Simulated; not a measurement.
```yaml
crystal:
  periodic: [false, false, false]
  atoms:
    - {symbol: C, position_ang: [-0.786077, -4.392755, -0.159298]}
    - {symbol: Si, position_ang: [-2.765408, -3.588006, 0.221306]}
    - {symbol: Si, position_ang: [-2.611439, -1.276121, -2.351366]}
    - {symbol: C, position_ang: [-2.646796, -1.617032, -0.595887]}
    - {symbol: Si, position_ang: [-4.472549, -0.732181, 0.375838]}
    - {symbol: C, position_ang: [-4.267927, 1.466054, -0.470393]}
    - {symbol: Si, position_ang: [0.555435, -3.410157, 0.158511]}
    - {symbol: C, position_ang: [0.444722, -3.428954, 2.102861]}
    - {symbol: Si, position_ang: [0.504114, -1.347196, -2.165141]}
    - {symbol: C, position_ang: [-1.128245, -0.651598, -2.574158]}
    - {symbol: C, position_ang: [0.513419, -1.539161, -0.580652]}
    - {symbol: Si, position_ang: [-1.232026, -0.580924, -0.184287]}
    - {symbol: Si, position_ang: [0.551779, -1.431726, 2.747837]}
    - {symbol: C, position_ang: [-1.158665, -0.523515, 2.064079]}
    - {symbol: Si, position_ang: [-1.125277, 1.043110, -2.200244]}
    - {symbol: C, position_ang: [-1.302261, 1.277450, -0.372910]}
    - {symbol: Si, position_ang: [-2.576328, 2.349644, 0.318611]}
    - {symbol: Si, position_ang: [-1.015615, 1.348663, 3.042317]}
    - {symbol: C, position_ang: [-2.685792, 2.078241, 2.016663]}
    - {symbol: Si, position_ang: [3.646054, -1.415248, -2.108011]}
    - {symbol: C, position_ang: [2.079526, -0.496305, -2.835504]}
    - {symbol: C, position_ang: [3.456204, -1.738318, -0.322713]}
    - {symbol: Si, position_ang: [2.071468, -0.578384, 0.335286]}
    - {symbol: C, position_ang: [1.848008, -0.798303, 2.203790]}
    - {symbol: Si, position_ang: [2.030689, 0.838937, -2.270390]}
    - {symbol: C, position_ang: [0.398363, 2.047156, -3.209187]}
    - {symbol: C, position_ang: [1.767099, 1.264637, -0.367144]}
    - {symbol: Si, position_ang: [0.395926, 2.125365, 0.133142]}
    - {symbol: Si, position_ang: [1.984456, 0.995709, 2.869242]}
    - {symbol: C, position_ang: [0.443680, 1.977354, 2.296264]}
    - {symbol: Si, position_ang: [0.393728, 3.791154, -1.928739]}
    - {symbol: C, position_ang: [0.588927, 3.697818, -0.472223]}
    - {symbol: Si, position_ang: [3.331724, 2.238713, 0.276257]}
    - {symbol: C, position_ang: [3.669895, 2.052100, 2.383845]}
    - {symbol: H, position_ang: [-1.269788, -5.036547, 0.033556]}
    - {symbol: H, position_ang: [-1.006480, -4.716210, -1.313048]}
    - {symbol: H, position_ang: [-3.937310, -3.965997, -0.135949]}
    - {symbol: H, position_ang: [-2.851178, -3.390213, 1.703390]}
    - {symbol: H, position_ang: [-2.578968, -3.057100, -2.765474]}
    - {symbol: H, position_ang: [-3.943215, -0.821767, -2.865077]}
    - {symbol: H, position_ang: [-5.532119, -1.598825, -0.450175]}
    - {symbol: H, position_ang: [-4.362651, -0.763778, 1.926578]}
    - {symbol: H, position_ang: [-4.025212, 1.245081, -1.455201]}
    - {symbol: H, position_ang: [-4.979863, 1.564379, 0.156769]}
    - {symbol: H, position_ang: [1.571051, -4.008922, -0.297495]}
    - {symbol: H, position_ang: [-0.388937, -3.913818, 2.515896]}
    - {symbol: H, position_ang: [1.362554, -3.832876, 2.615429]}
    - {symbol: H, position_ang: [0.324227, -2.989399, -2.573099]}
    - {symbol: H, position_ang: [-1.264287, -0.901390, -4.033509]}
    - {symbol: H, position_ang: [0.264585, -1.663388, 4.441356]}
    - {symbol: H, position_ang: [-1.988026, -1.128855, 2.581929]}
    - {symbol: H, position_ang: [-2.255013, 2.021500, -2.675945]}
    - {symbol: H, position_ang: [-2.438673, 3.518802, -0.308329]}
    - {symbol: H, position_ang: [-1.066546, 1.116016, 4.321830]}
    - {symbol: H, position_ang: [-3.518256, 1.484781, 2.715212]}
    - {symbol: H, position_ang: [-2.647755, 3.027468, 2.490150]}
    - {symbol: H, position_ang: [3.406476, -3.102974, -2.685163]}
    - {symbol: H, position_ang: [4.537296, -0.639929, -2.690660]}
    - {symbol: H, position_ang: [1.800265, -0.916932, -4.345213]}
    - {symbol: H, position_ang: [3.532300, -2.239452, -0.284334]}
    - {symbol: H, position_ang: [4.312729, -0.875672, -0.211949]}
    - {symbol: H, position_ang: [2.804600, -1.209838, 2.668287]}
    - {symbol: H, position_ang: [3.067324, 1.816052, -2.403707]}
    - {symbol: H, position_ang: [0.358136, 2.285761, -3.683313]}
    - {symbol: H, position_ang: [2.041904, 1.025470, 4.454142]}
    - {symbol: H, position_ang: [0.319690, 3.026204, 2.593627]}
    - {symbol: H, position_ang: [-0.473698, 4.964723, -2.910726]}
    - {symbol: H, position_ang: [1.751107, 4.506018, -2.561801]}
    - {symbol: H, position_ang: [-0.259992, 4.354408, -0.133843]}
    - {symbol: H, position_ang: [1.439986, 4.255265, 0.257442]}
    - {symbol: H, position_ang: [4.873800, 1.455821, -0.200248]}
    - {symbol: H, position_ang: [3.899573, 3.328519, -0.171343]}
    - {symbol: H, position_ang: [4.336086, 1.665639, 2.470889]}
    - {symbol: H, position_ang: [3.552314, 3.170376, 2.156402]}
basis:
  gaussian: {orbitals: def2-SVP, fitting: {mean_field: def2-universal-jkfit}, final_grid: {core_spheres: 5, valence_spheres: 4, degree: 11}, point_charges: [{charge: 0.50, position_ang: [7.629, -0.346, -0.006]}]}
hamiltonian: {xc: {name: B97M-V}, pseudopotentials: {relativity: scalar}}
scf: {omitted_lower_state_checks: [starts]}
```

```sh
$ dft run in.yaml --threads 4 --pin off --events-out ev --progress --plain --max-ram 46080MiB --backend cuda --devices 0, --max-vram 37GiB
```

Output, abridged:

```
Functional definition: B97M-V
4171 factors; integrals over basis functions are off by at most 3.7e-1 eV
mean field evaluation 1: about -152190.7344 eV, gradient 2.0e2 eV
mean field evaluation 2: about -151685.9223 eV, gradient 4.1e2 eV
mean field evaluation 4: about -152235.2746 eV, gradient 1.1e2 eV
mean field evaluation 8: about -152293.7528 eV, gradient 6.2e0 eV
mean field evaluation 16: about -152293.6161 eV, gradient 8.2e-2 eV
mean field -152293.61609320 eV, -5596.6871631046 hartree, gradient 4.8e-5 eV, S^2 0.000000; 0 other end points of the search recorded, 0 dependent functions left out
reference -152293.61613909 eV, -5596.6871647909 hartree; 190, 190 occupied and 554, 554 virtual orbitals, 4171 factors
Total energy: -152293.61613909 eV, -5596.6871647909 hartree
Relativity: scalar
Checks for a lower state left out: starts
```

Run time 11 s (4 threads of AMD EPYC 7R13 on a shared host and a share (37 GiB) of an NVIDIA H100 80GB HBM3), peak host memory 1.1 GiB.
